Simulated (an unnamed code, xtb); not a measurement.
**Two structures of AlH4InSSi**

Structure a: a singlet given by its coordinates. Structure b: a singlet given by its coordinates. Both are isolated molecules in the gas phase, relaxed with r2SCAN-D4/def2-SVP.

a (Å):

```xyz
8

Al    0.6489    1.8153    0.3022
In   -1.2411   -0.2493    1.6441
S     0.4658   -1.8483   -0.0029
Si    1.5320   -0.2723   -0.7085
H    -0.9245    1.4361   -0.0366
H     1.2081    3.2724    0.0116
H     0.6635    1.2004    1.8371
H     2.6098   -0.6966   -1.6761
```

Close contacts (Å): Al1–In2 3.10, Al1–Si4 2.48, In2–S3 2.86, S3–Si4 2.03, Al1–H5 1.65, Al1–H6 1.59, Al1–H7 1.65, In2–H5 2.40, In2–H7 2.40, Si4–H8 1.51.

b (Å):

```yaml
atoms:
  - { symbol: Al, position_ang: [-0.9772, 1.7314, 1.2052] }
  - { symbol: In, position_ang: [0.3807, -0.5239, 2.6831] }
  - { symbol: S, position_ang: [0.7879, 3.1149, 0.5635] }
  - { symbol: Si, position_ang: [2.0266, 1.7359, 1.5050] }
  - { symbol: H, position_ang: [-2.4107, 2.2403, 0.7557] }
  - { symbol: H, position_ang: [-0.7301, 1.4148, 2.8312] }
  - { symbol: H, position_ang: [3.4231, 2.3022, 1.3053] }
  - { symbol: H, position_ang: [-0.5189, 0.1834, 0.7588] }
```

Close contacts (Å): Al1–In2 3.02, Al1–S3 2.33, In2–Si4 3.03, S3–Si4 2.08, Al1–H5 1.59, Al1–H6 1.67, Al1–H8 1.67, In2–H6 2.24, In2–H8 2.24, Si4–H7 1.52.

Energies in hartree; the thermal terms are from r2SCAN-D4/def2-SVP harmonic frequencies (ideal gas, rigid rotor, one conformer each, 1000 K, 1 atm) and include the zero-point energy:

|  | a | b |
| --- | --- | --- |
| E, CCSD(T)/def2-SVP | −1120.099479 | −1120.103751 |
| E, MP2/def2-SVP | −1120.024798 | −1120.028995 |
| E, MP2/def2-TZVPP | −1120.647148 | −1120.652439 |
| zero-point energy | 0.030660 | 0.031301 |
| H(1000 K) − E | 0.078306 | 0.078251 |
| G(1000 K) − E | −0.130955 | −0.126762 |

Task: Correct the CCSD(T) difference for the basis set by the MP2 change, then work out ΔE, ΔE₀, ΔH and ΔG for a → b in kcal/mol (1 Eh = 627.51 kcal/mol) and the equilibrium ratio [b]/[a].

Result: 1. Differences b − a: CCSD(T) −0.004272, MP2 in the small set −0.004197, MP2 in the large set −0.005291 Eh.
2. ΔE = −0.004272 + (−0.005291 − (−0.004197)) = −0.005366 Eh = −3.37 kcal/mol.
3. ΔE₀ = ΔE + ΔZPE = −0.005366 + (+0.000641) Eh = −2.96 kcal/mol.
4. ΔH = ΔE + (−0.000055) Eh = −3.40 kcal/mol.
5. ΔG = ΔE + (+0.004193) Eh = −0.74 kcal/mol, so ΔS = (ΔH − ΔG)/T = −11.2 J/(mol K).
6. kT = 3.1668 mEh, so K = [b]/[a] = exp(−ΔG/kT) = exp(+0.37) ≈ 1.4.

The two are too close for this level to say which is favoured. An error of 1 kcal/mol in ΔG would change K by a factor of 1.7. Mirror images and further conformers aren't counted.

Other levels gave ΔE = −1.6 (r2SCAN-D4/def2-SVP); −1.6 (HF/def2-SVP); −2.6 (MP2/def2-SVP); −2.7 (CCSD(T)/def2-SVP) kcal/mol. The correlated steps freeze 19 core orbitals; the filled d shell of In is correlated, in a basis made for valence electrons. Atoms past krypton carry core potentials in the def2 sets, without spin–orbit terms. Programs: unnamed code.

The unnamed code was a development build.
